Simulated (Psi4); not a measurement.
H₂F₄Ga₂, singlet, at the geometry of the source list. Base run: B3LYP/def2-SVP run with Psi4 1.11.

Geometry (Å):
```xyz
8

Ga     1.2651     0.0000     0.0000
Ga    -1.2651     0.0000     0.0000
H      0.0000     1.3327     0.0000
F      2.0829     0.0000     1.5274
F      2.0829     0.0000    -1.5274
H      0.0000    -1.3327     0.0000
F     -2.0829     0.0000     1.5274
F     -2.0829     0.0000    -1.5274
```
All else is at Psi4's defaults (density fitting).
Base energy -4249.71016 Eh.

Each row names what was changed in the base input (with any setting that the change needs).

```csv
change,ΔE vs base (µEh),SCF cycles,grid points,basis functions
base,0.0,9,172660,130
dft_radial_points = 50,-352,9,116542,130
guess = gwh,0.0,11,172660,130
scf_type = dfdirj+cosx,-151,10,172660,130
ints_tolerance = 1e-8,0.0,9,172660,130
e_convergence = 1e-10,0.0,11,172660,130
d_convergence = 1e-4,0.0,9,172660,130
guess = modhuckel,0.0,8,172660,130
level_shift = 1.0,0.0,8,172660,130
e_convergence = 1e-4,0.0,9,172660,130
scf_type = mem_df,0.0,9,172660,130
dft_radial_points = 99,-41.5,9,227230,130
dft_spherical_points = 590,-53.3,9,335892,130
```
